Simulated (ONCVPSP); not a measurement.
**Before and after: ONCV potential for Np**

ONCVPSP 4.0.1 input, shortened (lines: element, Z, core and valence counts, functional; n l f; lmax; l rc ep ncon nbas qcut; lloc lpopt rc5 dvloc0; l nproj debl; icmod fcfact rcfact), PBE, scalar-relativistic:

```
  Np 93.00   12    6        4      upf
    1    0    2.00
    2    0    2.00
    2    1    6.00
    3    0    2.00
    3    1    6.00
    3    2   10.00
    4    0    2.00
    4    1    6.00
    4    2   10.00
    4    3   14.00
    5    0    2.00
    5    1    6.00
    5    2   10.00
    5    3    4.00
    6    0    2.00
    6    1    6.00
    6    2    1.00
    7    0    1.50
    3
    0    2.40    0.00    4    7    6.40
    1    2.85    0.00    4    7    4.20
    2    1.55    0.00    5   10    9.80
    3    1.55    0.00    3    8   13.30
    4    5    1.10    2.00
    0    2    1.90
    1    2    1.40
    2    2    3.70
    3    2    3.80
    2    0.60    0.65
```

Change: local potential polynomial inside 1.30 bohr (lpopt 5, dvloc0 0 Ha).

Cutoffs: the cutoffs (Ha) at which the residual kinetic energy of the hardest occupied pseudo-wave falls to 1 and 0.1 mHa per electron; they do not see the model core or the augmentation charge, which bear on the density cutoff. Errors are all-electron minus pseudo energies relative to the spin-unpolarised reference configuration.

Question: What does the change do?

Answer: The potential gets neither clearly harder nor softer (53 Ha and 61 Ha → 53 Ha and 61 Ha); the bound ghosts move from p, s to s; the lowest positive-energy flag moves from none to p at 10.2 eV; the errors of the 4 common tests hardly move. In the separable form a ghost depends on how the local part lies against the semilocal potential of the channel, so the choice of the local part can create or remove one.

| quantity | base | changed |
| --- | --- | --- |
| cutoff, loose | 53 Ha | 53 Ha |
| cutoff, tight | 61 Ha | 61 Ha |
| bound ghosts | s, p | s |
| GHOST(+) flags under 300 eV | none | p at 10.2 eV |
| error for 5d10 5f4 6s2 6p6 6d1 7s2, meV [ΔE -2.77 eV] | +1.7 | +1.7 |
| error for 5d10 5f4 6s2 6p6 6d1 7s1, meV [ΔE 4.05 eV] | -2.3 | -2.3 |
| error for 5d10 5f4 6s2 6p6 6d1 7s0, meV [ΔE 16.31 eV] | -7.8 | -7.8 |
| error for 5d10 5f4 6s1 6p6 6d1 7s2, meV [ΔE 52.23 eV] | -73 | -72 |
| s: phases at 2.43 bohr within 0.05 rad from the reference energy up to (Ha; the scan ends near 5) | 4.3 | 4.6 |
| p: phases at 2.89 bohr within 0.05 rad from the reference energy up to (Ha; the scan ends near 5) | 3.4 | 4.0 |
| d: phases at 1.57 bohr within 0.05 rad from the reference energy up to (Ha; the scan ends near 5) | to the end of the scan | to the end of the scan |
| f: phases at 1.57 bohr within 0.05 rad from the reference energy up to (Ha; the scan ends near 5) | to the end of the scan | to the end of the scan |
| rms error of d²Exc/dni dnj with the model core, mHa | 1.20 | 1.20 |

 A true bound ghost makes a file unfit for plane-wave use even where its test errors are small: the radial tests pick states by their node count and pass the ghost by.

The phases are scanned on a grid, which can step over a narrow ghost, so a range of agreement may be shorter than given.

Timing: of two timed runs behind this, the shorter took 13 s of wall time and the longer 14 s, on one thread (processor not recorded).
